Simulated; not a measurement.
CH2O2Si, SMILES `O=C[Si]O` (charge 0, multiplicity 3).

Cartesian coordinates (Å):
```xyz
6

O     -0.9562     0.9041     0.8010
C     -1.0517    -0.1313     0.1652
Si     0.5595    -0.9282    -0.4420
O      1.8232    -0.0032     0.0434
H     -1.9998    -0.6323    -0.0792
H      1.6250     0.7908     0.5498
```
Charge 0, spin multiplicity 3.

Question: Give the natural occupations of the active orbitals, the CASSCF energy and the corrected energy for the program with frozen-core SC-NEVPT2@CASSCF(6e,6o)/cc-pVTZ // PBE0-D3(BJ)/def2-TZVP.

Answer: 
natural occupations: 1.98, 1.94, 1.00, 1.00, 0.06, 0.02
CASSCF energy: -477.7852 Ha
corrected energy: -478.3993 Ha
